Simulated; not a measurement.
Reaction (redistribution): `O[SiH2]BO[SiH3]` + `C[Se]CO` → `OCBO[SiH3]` + `C[Se][SiH2]O`

Isolated molecules relaxed with PBE0-D4/def2-TZVP; ΔE leaves out vibrations. CCSD(T)/CBS adds triple-zeta CCSD(T) − MP2 to the extrapolated MP2 energy (def2 sets, frozen cores). DFT in def2-TZVPP. B3LYP here is the variant with VWN-RPA as its local correlation; programs differ in this. For Se outer-core shells are correlated without core-valence functions, which leaves a few kJ/mol of doubt a bond. Scalar relativity is left out up to krypton. One conformer a species, not always the lowest.

`O[SiH2]BO[SiH3]`:

Z-matrix (Å, degrees):
```
Si
B 1 2.034
O 1 1.658 2 113.1
H 1 1.487 2 111.8 3 118.5
H 1 1.498 2 108.4 3 -123.4
O 2 1.350 1 118.6 3 -167.6
H 2 1.212 1 123.0 3 13.4
H 3 0.957 1 117.2 2 -48.6
Si 6 1.661 2 132.5 1 -179.2
H 9 1.485 6 109.8 2 0.3
H 9 1.481 6 107.9 2 -120.3
H 9 1.482 6 107.8 2 120.8
```

`C[Se]CO`:

```xyz
10

C     0.691    0.271   -1.444
Se    1.048    0.790    0.393
C    -0.240   -0.427    1.221
O    -1.569   -0.165    0.888
H     1.087   -0.724   -1.641
H    -0.383    0.297   -1.621
H     1.185    0.996   -2.088
H    -0.043   -0.351    2.296
H    -0.021   -1.441    0.890
H    -1.756    0.754    1.105
```

`OCBO[SiH3]`:

```xyz
12

O    -1.439   -0.583    2.344
C    -0.980   -0.944    1.054
B    -0.106    0.192    0.418
O     0.394   -0.015   -0.823
Si    1.336    0.919   -1.810
H    -1.967   -1.303    2.695
H    -0.375   -1.867    1.077
H    -1.815   -1.159    0.366
H     0.125    1.220    0.999
H     1.675    2.199   -1.138
H     2.570    0.160   -2.122
H     0.580    1.181   -3.059
```

`C[Se][SiH2]O`:

```xyz
10

C    -0.557    0.694   -1.556
Se    1.162   -0.160   -1.170
Si    0.663   -0.804    0.929
O     0.363    0.512    1.876
H    -0.735    1.501   -0.849
H    -1.360   -0.040   -1.516
H    -0.483    1.099   -2.564
H     1.849   -1.565    1.396
H    -0.549   -1.669    0.947
H    -0.353    0.431    2.507
```

CCSD(T)/CBS gives -123.1 kJ/mol.

Question: Another level gave -118.2 kJ/mol. Which?
A. PBE-D4/def2-TZVPP
B. HF/def2-TZVPP
C. B3LYP-D4/def2-TZVPP
D. MP2/def2-TZVPP

Answer: C. B3LYP-D4 -118.2, MP2/def2-TZVPP -124.3, HF/def2-TZVPP -133.2, PBE-D4 -110.2 kJ/mol.

Largest T1 diagnostic among the species: 0.013.

In def2-TZVPP, CCSD(T) changes the Hartree–Fock value by +15.8 kJ/mol (the triples alone add +2.9 kJ/mol) and MP2 changes it by +8.9 kJ/mol. From PBE to PBE0 (25 % exact exchange), in def2-TZVPP and without D4, ΔE moves by −9.3 kJ/mol.

CCSD(T)/CBS has its own doubt, a few kJ/mol and more with outer-core shells, so smaller differences from it don't rank the levels.

Wall-clock times of runs on species here (10 to 12 atoms): PBE-D4/def2-TZVPP single point (4 runs), 2 to 3.1 s each; PBE0-D4/def2-TZVPP single point (4 runs), 2.5 to 3.7 s each; B3LYP-D4/def2-TZVPP single point (4 runs), 3.7 to 6 s each; PBE0-D4/def2-TZVP relaxation (4 runs), 25 to 65 s each; CCSD(T)/def2-TZVPP single point (4 runs), 2 to 3.8 min each. They ran on 4 threads of Arm Neoverse V1 or Arm Neoverse V2. The hosts were shared, and the program was a development build.
